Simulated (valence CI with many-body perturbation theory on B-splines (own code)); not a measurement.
# Sensitivity of CI+MBPT for Ac LXXXV

Calculated by configuration interaction combined with many-body perturbation theory (CI+MBPT): three valence electrons over a frozen Dirac-Fock core [He], radial functions for each j: 6 s, 6 p, 5 d, 3 f, 1 g, with the one-electron correlation potential Σ1, the two-electron term Σ2, the three-electron term Σ3, Breit, model QED; selected CI, second order for the rest, scaled by the run's own slope (own B-spline code, finite nucleus).

No measured spectrum was set against this ion. As an estimate, large intervals hold to a few tenths of a per cent, small ones and those within an open d or f shell to about a per cent.

The reference run has the lowest level (2s^2 2p1/2) J=1/2 and an ionisation energy of 29151.6 eV. Its largest variational space holds 3187 state functions.

Levels are named by their leading jj configuration (3d3/2^4 stands for four electrons in 3d with j = 3/2), which in mixed levels can hold well under half, so a name can repeat and another be missing. Letters in brackets count levels of one name in rising energy.

Changed runs:
A. lowest core n in screening and Σ2 1 → 3
B. natural orbitals for correlation on → off
C. correlating orbitals by l 3 3 3 2 1 → 4 4 0 0 0
D. highest l in the core sums 6 → 1 (bad on purpose)

Excitation energies of the reference run in eV, and shifts in cm⁻¹:

| Level | Reference | B | C | D |
| --- | --- | --- | --- | --- |
| (2s 2p1/2^2) J=1/2 | 380.7 | +1662 | +1408 | +1313 |
| (2s^2 2p3/2) J=3/2 | 3477.0 | -3858 | -273 | -544 |
| (2s 2p1/2 2p3/2) J=3/2 [a] | 3747.7 | -6264 | -2654 | +1111 |
| (2s 2p1/2 2p3/2) J=5/2 | 3790.9 | -4745 | +588 | +1177 |
| (2s 2p1/2 2p3/2) J=1/2 | 3889.9 | -2252 | +3257 | +1102 |
| (2s 2p1/2 2p3/2) J=3/2 [b] | 3890.2 | -1220 | +4506 | +1170 |
| (2p1/2^2 2p3/2) J=3/2 | 4279.8 | +756 | +5910 | +2278 |
| (2s 2p3/2^2) J=5/2 | 7242.8 | -8420 | -1250 | +602 |
| (2s 2p3/2^2) J=1/2 | 7385.0 | -3304 | +2792 | +163 |
| (2s 2p3/2^2) J=3/2 | 7385.6 | -3812 | +4208 | +600 |
| (2p1/2 2p3/2^2) J=3/2 | 7690.4 | -6351 | +2175 | +2114 |
| (2p1/2 2p3/2^2) J=5/2 | 7711.5 | -4049 | +5697 | +2208 |
| Ionisation energy (eV) | 29151.6 | -1.4 | -0.7 | -0.21 |

Run A: It gave no result: the setting left no core shell for the response of the core. The program said: "need at least one array to concatenate".

Timing: 5 timed runs behind this (1 unconverged or failed) lasted 3.9 to 5.8 s of wall time each (median 4.1 s), on one thread of Arm Neoverse V1. The hosts were shared with other jobs.
